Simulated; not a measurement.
Values are calculated unless marked as measured or tabulated.
Q: The table gives one normalised radial function P(r) = r R(r) of Ra in [Rn] 7s1 6d1 (r in bohr). Level of theory: scalar-relativistic Kohn-Sham, r2SCAN, spin-polarised, spherical densities, finite nucleus; open shells are filled with parallel spins first (spin-orbit coupling, left out, can overturn this in heavy ions); meta-GGA in the generalised Kohn-Sham scheme; Fermi nuclear charge, rms radius 5.7211 fm (a radial shooting solver on a logarithmic mesh with Libxc functionals).

r	P
0.0005687	0.0000
0.0007894	0.0000
0.001087	0.0000
0.001509	0.0001
0.002078	0.0001
0.002885	0.0003
0.004005	0.0008
0.005515	0.0018
0.007656	0.0042
0.01054	0.0094
0.01464	0.0213
0.02032	0.0463
0.02798	0.0932
0.03884	0.1760
0.05349	0.2910
0.07426	0.4068
0.1031	0.4175
0.142	0.1990
0.1971	-0.2542
0.2714	-0.6094
0.3767	-0.4255
0.523	0.3293
0.7202	1.0238
0.9998	1.1111
1.377	0.6978
1.911	0.2651
2.653	0.0579
3.654	0.0070
5.072	0.0003
6.985	0.0000
9.697	0.0000
13.46	0.0000

Which n and l does it have? It may be an empty orbital.

A: n = 5, l = 2: the number of nodes gives n - l - 1 = 2, the rise at small r (about r^(l+1), flatter next to the nucleus through relativity) gives l, and the extent must fit the shell. The curve is that of 5d down; the table hardly tells the two spins apart. 5d down: eigenvalue -70.057 eV, 2 radial nodes at r = 0.166, 0.461 bohr, <r> = 0.996 bohr, 90 % of the charge inside 1.46 bohr.

Cost: the run behind this needed 0.33 s (wall time) on one thread (processor not recorded).
